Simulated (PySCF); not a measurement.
C4H8O, charge +1, doublet, geometry from GFN2-xTB (a state made from the parent by changing its charge; the spin is typed, not shown lowest); M06L/STO-3G run with PySCF.

Starting point, a job that works:

Here is a job for PySCF.
```python
from pyscf import gto, scf, dft

mol = gto.M(
    atom='''
C    -0.173543    1.244155   -0.159332
C     1.063675    0.540318    0.424354
C     0.812552   -0.916081    0.054248
O    -0.537038   -1.076615   -0.159894
C    -1.207177    0.124965   -0.171741
H    -0.486378    2.103541    0.427967
H     0.010511    1.587395   -1.180366
H     1.997101    0.925048    0.021827
H     1.102098    0.643085    1.511627
H     1.145796   -1.667319    0.791179
H     1.345480   -1.219407   -0.872765
H    -1.877611    0.152629    0.714331
H    -1.913738    0.127803   -1.019822
''',
    basis='sto-3g',
    charge=1,
    spin=1,
    verbose=4,
)

mf = dft.UKS(mol)
mf.xc = 'm06l'
mf.kernel()
mf.analyze()
```

It converges to -229.19734 Eh.

Edit:
```diff
     atom='''
-C    -0.173543    1.244155   -0.159332
-C     1.063675    0.540318    0.424354
-C     0.812552   -0.916081    0.054248
-O    -0.537038   -1.076615   -0.159894
-C    -1.207177    0.124965   -0.171741
-H    -0.486378    2.103541    0.427967
-H     0.010511    1.587395   -1.180366
-H     1.997101    0.925048    0.021827
-H     1.102098    0.643085    1.511627
-H     1.145796   -1.667319    0.791179
-H     1.345480   -1.219407   -0.872765
-H    -1.877611    0.152629    0.714331
-H    -1.913738    0.127803   -1.019822
+C    -0.17354329    1.24415491   -0.15933187
+C     1.06367530    0.54031798    0.42435446
+C     0.81255235   -0.91608096    0.05424793
+O    -0.53703760   -1.07661452   -0.15989436
+C    -1.20717736    0.12496501   -0.17174122
+H    -0.48637784    2.10354056    0.42796667
+H     1.99710065    0.92504830    0.02182691
+H     1.10209841    0.64308487    1.51162721
+H     1.14579578   -1.66731876    0.79117889
+H     1.34548015   -1.21940674   -0.87276493
+H    -1.87761105    0.15262882    0.71433145
+H    -1.91373835    0.12780251   -1.01982151
 ''',
```

Q: Predict the outcome of the edited job.

A: The line of atom 7 (H) was lost. The program stops before any SCF cycle: `RuntimeError: Electron number 38 and spin 1 are not consistent`.

Edit:
```diff
 ''',
-    basis='sto-3g',
+    basis='sto-33g',
     charge=1,
```

Q: What does the program do after this edit?

A: The basis name is misspelt as sto-33g. The program stops before any SCF cycle: `pyscf.lib.exceptions.BasisNotFoundError: sto-33g`.

Edit:
```diff
     spin=1,
+    max_memory=4,
 )
```

Q: What does the program do after this edit?

A: max_memory was typed in GB, but PySCF reads MB. The program accepts it and gives the same energy as the correct input, -229.19734 Eh, so here the slip does no harm.

Edit:
```diff
     charge=1,
-    spin=1,
+    spin=3,
 )
```

Q: What happens when this is run?

A: The spin was typed as 3, another state of the same parity. The run ends without an error, but with the wrong result: -228.73490 Eh against -229.19734 Eh for the correct input (290.2 kcal/mol). Signs: electrons (alpha, beta) 21, 18 in place of 20, 19; <S^2> 3.75 in place of 0.75.
